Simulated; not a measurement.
Species: the caesium ion Cs4+. Configuration: [Kr] 4d10 5s2 5p3.

All-electron calculation, scalar-relativistic Kohn-Sham, BP86, spin-polarised, spherical densities, finite nucleus; open shells are filled with parallel spins first (spin-orbit coupling, left out, can overturn this in heavy ions); Fermi nuclear charge, rms radius 4.8041 fm. Program: a radial shooting solver on a logarithmic mesh with Libxc functionals.

Energy parts (Ry):
part                       energy
total                 -15568.1253
kinetic                16402.0490
electron-nucleus      -37508.6565
Hartree                 5922.4537
exchange-correlation    -383.9716

Orbitals (lengths in bohr, moments of r in powers of bohr; <r^-3> diverges for s and p1/2):
orbital  occ.  eigenvalue (Ry)   <1/r>  <r^-3>
1s up       1        -2634.742   59.40       -
1s down     1        -2634.730   59.40       -
2s up       1        -416.0201   13.64       -
2s down     1        -416.0139   13.64       -
2p up       3        -373.5559   13.00    6589
2p down     3        -373.5453   13.00    6589
3s up       1        -89.04749   4.917       -
3s down     1        -89.03658   4.917       -
3p up       3        -75.37893   4.669    1284
3p down     3        -75.36650   4.669    1284
3d up       5        -55.30538   4.423   176.7
3d down     5        -55.29348   4.424   176.7
4s up       1        -19.38886   2.020       -
4s down     1        -19.36343   2.019       -
4p up       3        -15.01370   1.857   263.4
4p down     3        -14.98691   1.858   263.5
4d up       5         -8.64174   1.589   28.67
4d down     5         -8.60326   1.594   28.85
4f up       0         -2.31900  0.9535   2.264
4f down     0         -2.19772  0.9852   2.438
5s up       1         -4.94686  0.8015       -
5s down     1         -4.73918  0.8087       -
5p up       3         -3.83854  0.7037   41.55
5p down     0         -3.62227  0.7031   41.80
6s up       0         -1.96735  0.3943       -

The highest occupied level is 5p up at -52.226 eV. For comparison, the ionisation energy in NIST's Atomic Spectra Database is 56 eV (theoretical). In exact Kohn-Sham theory the highest level is minus the ionisation energy, but local and semilocal functionals leave it too shallow, through self-interaction and a potential that decays too fast; potentials with the right tail come closer. Summed over all electrons, <r^2> = 32.06 bohr^2, which gives a Langevin (diamagnetic) susceptibility term of -25.4 x 10^-6 cm^3/mol. Spin moment in Bohr magnetons: 3. The density falls to 0.001 e/bohr^3 at r = 3.40 bohr.

Timing: the calculation behind this took 0.17 s of wall time on one thread (processor not recorded).
